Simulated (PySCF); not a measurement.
What settings do to a single point of ThO2

The sound run of ThO2 (singlet) uses PySCF 2.14.0, RKS BP86, Th Stuttgart RSC 1997 with ECP60, O def2-SVP; non-relativistic Hamiltonian with scalar-relativistic core potentials where named; density fitting; no spin-orbit coupling, grid (50, 194), threshold 1e-8 Eh and 55 cycles, at the relaxed geometry:

```xyz
3

Th    0.0550    0.5047    0.0000
O    -0.0527   -0.4838    1.6277
O    -0.0527   -0.4838   -1.6277
```

There Th1 has a Mulliken charge of 0.83 e and the dipole about the centre of mass is 6.48 D. Each run below changes one thing and starts from free metal ions and neutral atoms unless it says otherwise; with 55 cycles, smearing, a level shift and second-order steps follow where DIIS fails, and their cycles count. Energy shifts count from the sound run. On f atoms grids over 110 angular points are at least (60, 302).

```
                             change        outcome  cycles  energy shift (eV)  largest force component (eV/Å)  charge on Th1 (e)  dipole about the centre of mass (D)
spin (2S) set to 3, limit 83 cycles        refused       –                  –                               –                  –                                    –
                      cycle limit 3  not converged       3                  –                               –                  –                                    –
                     grid (99, 590)      converged      12             0.0037                            0.01               0.83                                 6.48
```

(1) One further run converged with energy shift (eV) 0.57, largest force component (eV/Å) 5.61, charge on Th1 (e) 0.77, dipole about the centre of mass (D) 5.45. Which change was it?
A. all coordinates × 0.94
B. start from a density of up to 30 smeared cycles (not counted)
C. threshold 0.001

(2) And the other changes listed?

Forces carry noise of the integration grid, about 0.01 to 0.03 eV/Å.

## Answers

(1) A.

(2) 
| change | outcome | cycles | energy shift (eV) | largest force component (eV/Å) | charge on Th1 (e) | dipole about the centre of mass (D) |
| --- | --- | --- | --- | --- | --- | --- |
| threshold 0.001 | converged | 9 | 0.0044 | 0.10 | 0.80 | 6.35 |
| start from a density of up to 30 smeared cycles (not counted) | converged | 9 | 0.0000 | 0.01 | 0.83 | 6.48 |

Time and hardware: 8 of the runs behind this (PySCF; inputs of 3 atoms; 1 unconverged or failed) lasted 1.3 to 48 s of wall time each (median 7.2 s), on 2 threads of AMD EPYC 9R14 (Zen 4). The hosts were shared with other jobs, which can slow a run.
